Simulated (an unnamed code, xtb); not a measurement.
# Relative energy of two structures of CH7BSiZn

Structure a is a singlet given by its coordinates and structure b is a singlet given by its coordinates. Both are isolated molecules in the gas phase, relaxed with PBE0-D3(BJ)/def2-SVP.

a (Å):

```xyz
11

C    -0.2418   -1.2487    1.8916
B     0.9101   -1.3728    0.9321
Si   -2.5137    1.6786   -0.4426
Zn   -1.1984    0.0917    0.7397
H     0.8696   -2.1623    0.0088
H     1.8566   -0.6126    0.9934
H    -0.9800   -2.0627    1.9698
H    -0.1109   -0.6981    2.8368
H    -1.9222    3.0537   -0.3698
H    -2.6403    1.3240   -1.8931
H    -3.9027    1.7651    0.1147
```

Close contacts (Å): C1–B2 1.50, C1–Zn4 2.01, B2–Zn4 2.57, Si3–Zn4 2.38, C1–H7 1.10, C1–H8 1.10, B2–H5 1.22, B2–H6 1.22, Si3–H9 1.50, Si3–H10 1.50, Si3–H11 1.50.

b (Å):

```yaml
atoms:
  - { symbol: C, position_ang: [2.1790, 0.8082, 0.5062] }
  - { symbol: B, position_ang: [2.2009, 0.2099, -0.9496] }
  - { symbol: Si, position_ang: [0.9030, 0.0643, 1.6697] }
  - { symbol: Zn, position_ang: [1.0125, -1.8538, -1.0289] }
  - { symbol: H, position_ang: [1.4182, 0.6267, -1.7838] }
  - { symbol: H, position_ang: [3.1614, -0.4198, -1.3513] }
  - { symbol: H, position_ang: [1.9079, 1.8783, 0.4460] }
  - { symbol: H, position_ang: [3.1567, 0.7221, 1.0078] }
  - { symbol: H, position_ang: [0.8347, 0.7997, 2.9742] }
  - { symbol: H, position_ang: [-0.4546, 0.0909, 1.0386] }
  - { symbol: H, position_ang: [1.2420, -1.3682, 1.9513] }
```

Close contacts (Å): C1–B2 1.57, C1–Si3 1.88, B2–Zn4 2.38, C1–H7 1.11, C1–H8 1.10, B2–H5 1.22, B2–H6 1.22, Si3–H9 1.50, Si3–H10 1.50, Si3–H11 1.50.

Quicker runs give these differences E(b) − E(a): GFN2-xTB −0.991 eV; HF/STO-3G −1.739 eV (at GFN2-xTB geometries); r2SCAN-D4/def2-SVP +0.215 eV (at GFN2-xTB geometries).

**Question.** Which of the two would you expect CCSD(T)/def2-SVP + ΔMP2/def2-TZVPP electronic energies to favour?

**Answer.** Too close to call at this level: CCSD(T)/def2-SVP + ΔMP2/def2-TZVPP gives E(b) − E(a) = +0.002 eV.

The same difference at several levels:

```
                             level              geometry  E(b) − E(a) (eV)  departure from the last row (eV)  job, with rough time for the two
                          GFN2-xTB              GFN2-xTB              −0.991                            −0.992                      optimisation
                         HF/STO-3G              GFN2-xTB              −1.739                            −1.740                single point, 11 s
                r2SCAN-D4/def2-SVP              GFN2-xTB              +0.215                            +0.213                single point, 11 s
              PBE0-D3(BJ)/def2-SVP  PBE0-D3(BJ)/def2-SVP              +0.138                            +0.136             optimisation, 4.5 min
                       HF/def2-SVP  PBE0-D3(BJ)/def2-SVP              +0.377                            +0.375           part of the CCSD(T) run
                      MP2/def2-SVP  PBE0-D3(BJ)/def2-SVP              +0.373                            +0.371           part of the CCSD(T) run
                  CCSD(T)/def2-SVP  PBE0-D3(BJ)/def2-SVP              +0.235                            +0.233                      single point
CCSD(T)/def2-SVP + ΔMP2/def2-TZVPP  PBE0-D3(BJ)/def2-SVP              +0.002                                               single point, 1.8 min
```

The largest departure from CCSD(T)/def2-SVP + ΔMP2/def2-TZVPP is that of HF/STO-3G, 1.740 eV. A small imaginary or near-zero mode remains, so no thermal terms are given. The last row adds to CCSD(T) the change of the MP2 difference between the two basis sets, here −0.233 eV, a large step that makes the value less sure.

The correlated steps freeze 12 core orbitals; the last core shell of Zn is correlated, in a basis made for valence electrons. Codes used: unnamed code, xtb 6.7.1; the last row on 2 threads of AMD EPYC (Zen 3) on a shared host.
